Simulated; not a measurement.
The numbers below are computed, except where a source is named.
All-electron atom: O4+ in [He] 2s2 (the NIST ground configuration).

Code: a radial shooting solver on a logarithmic mesh with Libxc functionals. Model: non-relativistic Kohn-Sham, r2SCAN, spin-polarised, spherical densities, point nucleus; meta-GGA in the generalised Kohn-Sham scheme.

Energy parts (eV):
total: -1859.445
kinetic: 1856.992
electron-nucleus: -4010.655
Hartree: 458.247
exchange-correlation: -164.028

Orbitals (lengths in bohr, moments of r in powers of bohr; r(max) is where P^2 peaks):
| orbital | occ. | eigenvalue (eV) | r(max) |
|---|---|---|---|
| 1s | 2 | -625.4005 | 0.1292 |
| 2s | 2 | -103.1207 | 0.7860 |

The highest occupied level is 2s at -103.12 eV. The density falls to 0.001 e/bohr^3 at r = 2.13 bohr. Virial ratio -V/T = 2.00132. The electron density at the nucleus is 322.1 e/bohr^3. Summed over all electrons, <r^2> = 2.150 bohr^2, which gives a Langevin (diamagnetic) susceptibility term of -1.7 x 10^-6 cm^3/mol.

The calculation behind this took 0.13 s of wall time on one thread (processor not recorded).
